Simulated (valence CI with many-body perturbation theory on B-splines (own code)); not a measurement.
**Fr XLVIII in brief**

Computed by relativistic CI+MBPT: four valence electrons over a frozen Dirac-Fock core [Kr], radial functions for each j: 7 s, 7 p, 8 d, 6 f, 4 g, 1 h, with the one-electron correlation potential Σ1, the two-electron term Σ2, the three-electron term Σ3, Breit, model QED; selected CI, second order for the rest, scaled by the run's own slope (own B-spline code, finite nucleus).

The last digits are not significant, and no measured levels were compared; by estimate large intervals hold to a few tenths of a per cent, small ones and those within an open d or f shell to about a per cent. Excitations out of the core, of the other parity, are not computed and may begin above about 167 eV (a cautious bound); beyond it only levels of the ground parity were kept, without lifetimes.

Levels are named by their leading jj configuration (3d3/2^4 stands for four electrons in 3d with j = 3/2), which in mixed levels can hold well under half, so a name can repeat and another be missing.

Rates and lifetimes use the calculated energies. Strong lines usually hold to 10 to 20 %, long lifetimes can be off by a factor of two.

(1) What is the ground level?

(2) How well does LS coupling describe the low levels?

(3) Name the longest-lived excited levels whose lifetime is computed, and their main decay.

(4) What is the ionisation energy?

Answers

(1) (4d3/2^4) J=0, composition 61 % 4d4 3P + 24 % 4d4 5D + 15 % 4d4 1S.

(2) Among the lowest 20 levels the leading LS term, summed over configurations, holds 49 % on average. For single configurations the figures are 48 % in LS and 98 % in jj coupling. Terms mix most in the J = 4 level at 363530 cm⁻¹, where the leading one holds 28 %.

(3) (4d3/2^2 4d5/2^2) J=6 at 712650 cm⁻¹ lives 6.08 ms, mostly by E2 to (4d3/2^3 4d5/2) J=4. The lifetime of (4d3/2^3 4d5/2) J=4 is too uncertain to give, and may be longer. The lifetime of (4d3/2^3 4d5/2) J=3 is too uncertain to give, and may be longer.

(4) 2565.5 eV; NIST lists 2564 ± 4 eV (theoretical).

Run time: the run behind this took 83 s of wall time on one thread of Intel Xeon at 2.3 GHz. The host was shared with other jobs.
